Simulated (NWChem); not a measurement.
C2H2BFO2; SMILES FB1OC=CO1

Computed with NWChem. STO-3G and 3-21G are far too small for this property and stand as cheap habits. Coordinates come from a PBE0/def2-SVP optimisation. Field at 589 nm.

For level B3LYP/STO-3G:

| Property | Result |
|---|---|
| isotropic polarisability (bohr³) | 19.2 |
| anisotropy (bohr³) | 22.0 |

**Question.** Estimate the same quantities for level B3LYP/aug-cc-pVDZ.

**Answer.** 
- isotropic polarisability (bohr³) = 41.9
- anisotropy (bohr³) = 17.6
